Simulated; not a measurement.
Reactions of `CC(C)BS`.

Program: an electronic-structure code. Geometries: PBE0-D4/def2-TZVP. ΔE: electronic, gas phase. CCSD(T)/CBS is the MP2 limit (def2-TZVPP, def2-QZVPP) plus CCSD(T) − MP2 in def2-TZVPP, frozen cores. This one scheme is used for every species, atoms too. Functionals use def2-TZVPP. No spin–orbit coupling; open shells (•) take unrestricted orbitals. Spin–orbit coupling would lower the free atoms: a little for B, C, S. For Br outer-core shells are correlated without core-valence functions, so the limit isn't a true one: a few kJ/mol of doubt a bond, and 10 to 20 or more in all where bonds break to atoms. Scalar relativity is left out up to krypton. One conformer a species, not always the lowest.

| reaction | CCSD(T)/CBS(def2) (kJ/mol) |
| --- | --- |
| `CC(C)BS` + CH₄ → `CBC(C)C` + H₂S | ? |
| `CC(C)BS` + CH₃OH → `COBS` + `CCC` | -128 |
| `CC(C)BS` + `CCO` → `CCOBS` + `CCC` | -130 |
| `CC(C)BS` + NH₃ → `CC(C)BN` + H₂S | -40 |
| `CC(C)BS` → B• + 3 C• + 9 H• + S• | 5300 |
| `CC(C)BS` + HCl → `CC(Cl)BS` + CH₄ | ? |
| `CC(C)BS` + H₂O → `CC(C)BO` + H₂S | ? |
| `CC(C)BS` + `[NH]1[AlH][SiH2]1` → `C[N]1[AlH][SiH2]1` + `CCBS` | 33 |
| `CC(C)BS` → `[BH]S`• + `C[CH]C`• | 428 |
| `CC(C)BS` + HBr → `CC(Br)BS` + CH₄ | -10 |

Q: Fill in the missing values. (An estimate is asked.)

A: the program gave: `CC(C)BS` + CH₄ → `CBC(C)C` + H₂S: +99.9 kJ/mol; `CC(C)BS` + HCl → `CC(Cl)BS` + CH₄: +6.7 kJ/mol; `CC(C)BS` + H₂O → `CC(C)BO` + H₂S: -40.3 kJ/mol.

Largest T1 diagnostic: 0.018, for `[BH]S`•.

Wall-clock times of runs on species here (2 to 16 atoms): PBE0-D4/def2-TZVPP single point (22 runs), 0.2 to 16 s each on 2 to 4 threads; PBE0-D4/def2-TZVP vibrational analysis (19 runs), 0.8 s to 4.8 min each on 2 to 4 threads, plus one NVIDIA H100 GPU for one of the runs. They ran on various AMD EPYC, Arm Neoverse and Intel Xeon processors (where recorded). Some hosts and some GPUs were shared with other jobs. The program was a development build.
